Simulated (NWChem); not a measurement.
```json
[
 {"": "A", "SMILES": "C=CCBO", "formula": "C3H7BO", "geometry optimised at": "B3LYP/6-31G* (spherical d)"},
 {"": "B", "SMILES": "C=CB(C)O", "formula": "C3H7BO", "geometry optimised at": "B3LYP/6-31G* (spherical d)"},
 {"": "C", "SMILES": "CB(C)C=O", "formula": "C3H7BO", "geometry optimised at": "B3LYP/6-31G* (spherical d)"},
 {"": "D", "SMILES": "O=CO[Si@@H](O)F", "formula": "CH3FO3Si", "geometry optimised at": "B3LYP/6-31G* (spherical d)"}
]
```

### Question
Rank by dipole moment, lowest first, as NWChem gives it at TPSSh/def2-TZVP. Flexible species stand in one conformer each, which need not be the lowest.

### Answer
B (1.08 D), A (1.60 D), D (1.94 D), C (2.76 D)
